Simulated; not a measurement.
All-electron atom: the tennessine ion Ts0.375+ in [Rn] 5f14 6d(3/2: 4, 5/2: 5.625) 7s2 7p5 (fractional occupations, a model configuration). Method: Dirac Kohn-Sham, PBE, spin-unpolarised, spherical densities, point nucleus; open shells fill j = l - 1/2 first; computed with a radial shooting solver on a logarithmic mesh with Libxc functionals.

Normalised radial functions P(r) = r R(r) (large component), r in bohr:

```
   r/bohr * 7s1/2, o 7p1/2, + 7p3/2 (the largest magnitude, 0.886, reaches the edge; | marks zero, & curves that meet)
 0.001317                             +o *
 0.001533                             +o *
   0.0018                             +o *
 0.002112                             +o *
 0.002478                             +o *
 0.002908                             + o*
 0.003413                             + o*
 0.004005                             + o*
   0.0047                             |+&
 0.005515                             |+&
 0.006472                             |& o
 0.007595                             |& o
 0.008913                             *+ o
  0.01046                            *| +o
  0.01227                           * | +o
   0.0144                          *  | +o
   0.0169                          *  | +o
  0.01968                         *   | +o
  0.02309                         *   | &
   0.0271                         *   |o+
   0.0318                          *  o +
  0.03732                            &|+
   0.0438                          o  +*
  0.05139                         o  +|  *
  0.06031                        o  + |    *
  0.07078                         o+  |    *
  0.08306                          &  |    *
  0.09747                          +  o *
   0.1144                           *+|  o
   0.1342                        *    |+   o
   0.1575                      *      |  +  o
   0.1848                       *     |   +o
   0.2169                           * |o  +
   0.2525                          o  | + *
   0.2963                      o     +|        *
   0.3478                     o  +    |         *
   0.4081                       +o    |     *
   0.4789                        +  * |o
    0.562                   *        +|       o
   0.6595              *              |   +       o
    0.774                 *           |        +  o
   0.9083                         *   |     o   +
    1.066                          o  |      +*
    1.251                 o           |+                 *
    1.468         o             +     |                         *
    1.723     o          +            |                          *
    2.021     o     +                 |                       *
    2.372        o+                   |                 *
    2.784         +   o               |           *
    3.241           +     o           |      *
    3.803               +      o      |   *
    4.463                   +     o   | *
    5.237                      +    o |*
    6.146                         +  o*
    7.212                           + &
    8.464                            +&
    9.932                             &
```

7s1/2: eigenvalue -27.810 eV, 6 radial nodes at r = 0.00879, 0.0402, 0.106, 0.229, 0.460, 0.957 bohr, <r> = 1.85 bohr, 90 % of the charge inside 2.64 bohr. 7p1/2: eigenvalue -15.600 eV, 5 radial nodes at r = 0.0318, 0.0993, 0.227, 0.472, 1.02 bohr, <r> = 2.17 bohr, 90 % of the charge inside 3.16 bohr. 7p3/2: eigenvalue -7.292 eV, 5 radial nodes at r = 0.0459, 0.127, 0.279, 0.576, 1.29 bohr, <r> = 3.02 bohr, 90 % of the charge inside 4.48 bohr.

Timing: the run behind this took 0.31 s of wall time on one thread (processor not recorded).
